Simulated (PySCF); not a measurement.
What settings do to a single point of Nd(HCOO)3

The sound run of Nd(HCOO)3 (singlet in the valence; each metal's 4f electrons, 3 of them, lie in its core potential, out of spins and levels) uses PySCF 2.14.0, RKS BP86, Nd lcecp-1-SVP with ECP49, O def2-SVP, C def2-SVP, H def2-SVP; non-relativistic Hamiltonian with scalar-relativistic core potentials where named; density fitting; no spin-orbit coupling, grid (50, 194), threshold 1e-8 Eh and 55 cycles, at the relaxed geometry:

```xyz
13

Nd    0.0000    0.0000    0.0000
O     2.1376    0.1346    1.1079
O     2.1376   -0.1346   -1.1079
C     2.7580    0.0000    0.0000
H     3.8788    0.0000    0.0000
O    -1.1853    1.7839    1.1079
O    -0.9522    1.9185   -1.1079
C    -1.3790    2.3885    0.0000
H    -1.9394    3.3591    0.0000
O    -0.9522   -1.9185    1.1079
O    -1.1853   -1.7839   -1.1079
C    -1.3790   -2.3885    0.0000
H    -1.9394   -3.3591    0.0000
```

There Nd1 has a Mulliken charge of 1.04 e and the dipole about the centre of mass is 0.00 D. Each run below changes one thing and starts from free metal ions and neutral atoms unless it says otherwise; with 55 cycles, smearing, a level shift and second-order steps follow where DIIS fails, and their cycles count. Energy shifts count from the sound run. On f atoms grids over 110 angular points are at least (60, 302).

```json
{"change": "start from a density of up to 30 smeared cycles (not counted)", "outcome": "converged", "cycles": "8", "energy shift (eV)": "0.0000", "largest force component (eV/Å)": "0.01", "charge on Nd1 (e)": "1.04", "dipole about the centre of mass (D)": "0.00"}
{"change": "threshold 1e-05", "outcome": "converged", "cycles": "7", "energy shift (eV)": "0.0001", "largest force component (eV/Å)": "0.04", "charge on Nd1 (e)": "1.04", "dipole about the centre of mass (D)": "0.00"}
```

One further run converged with energy shift (eV) 0.0129, largest force component (eV/Å) 0.05, charge on Nd1 (e) 1.04, dipole about the centre of mass (D) 0.01. Which change was it?
A. charge changed by +5, spin kept, limit 78 cycles
B. spin (2S) set to 1, limit 70 cycles
C. grid (40, 110)

C.

And the other changes listed?


```tsv
change	outcome	cycles	energy shift (eV)	largest force component (eV/Å)	charge on Nd1 (e)	dipole about the centre of mass (D)
spin (2S) set to 1, limit 70 cycles	refused	–	–	–	–	–
charge changed by +5, spin kept, limit 78 cycles	refused	–	–	–	–	–
```

Forces carry noise of the integration grid, about 0.01 to 0.03 eV/Å.

An lcecp potential fixes the number of 4f electrons, so in runs with it no electron can move into or out of that shell.

Time and hardware: 5 of the runs behind this (PySCF; inputs of 13 atoms) took 5.9 to 98 s of wall time each (median 7 s), on 4 threads of Arm Neoverse V2. The hosts were shared, so the times are rough.
